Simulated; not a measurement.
Reactions of CH$_{3}$InO$_{2}$Se, SMILES `O=[C]([SeH])[InH][OH]`.

Gas-phase electronic energies from the program, PBE0-D4/def2-TZVP geometries. CBS: MP2 limit from def2 TZ/QZ plus the TZ coupled-cluster correction, frozen cores. This one scheme is used for every species. DFT in def2-TZVPP. Elements past krypton have def2 core potentials. For In, Se outer-core shells are correlated without core-valence functions, which leaves a few kJ/mol of doubt a bond. Scalar relativity is left out up to krypton. One conformer a species, not always the lowest.

```tsv
reaction	ωB97M-V (eV)	revPBE-D4 (eV)	HF/CBS(def2) (eV)	B97M-V (eV)
`O=[C]([SeH])[InH][OH]` + `CCO` → `C[CH2][InH][OH]` + `O=C(O)[SeH]`	-0.82	-0.69	-0.80	-0.74
`O=[C]([SeH])[InH][OH]` + H₂O → `[OH][InH][OH]` + `O=C[SeH]`	-0.40	-0.30	-0.58	-0.42
`O=[C]([SeH])[InH][OH]` + `N[SiH3]` → `[OH][InH][NH][SiH3]` + `O=C[SeH]`	-0.34	-0.20	-0.49	-0.30
`O=[C]([SeH])[InH][OH]` + `CNC` → `C[N](C)[InH][OH]` + `O=C[SeH]`	-0.13	-0.05	-0.16	-0.10
```

Problem. Give the CCSD(T)/CBS values in the same order. (Best estimate.)

Solution. Computed: -0.76, -0.39, -0.39, -0.22 eV.

Largest T1 diagnostic: 0.017, for `[OH][InH][OH]`.

Wall times of runs on species here: PBE0-D4/def2-TZVP vibrational analysis (11 runs), 0.8 s to 6.2 min each. They ran on 2 to 4 threads of various AMD EPYC, Arm Neoverse and Intel Xeon processors (where recorded), plus one NVIDIA H100 GPU for one of the runs. Some shared hosts and GPUs; development build.
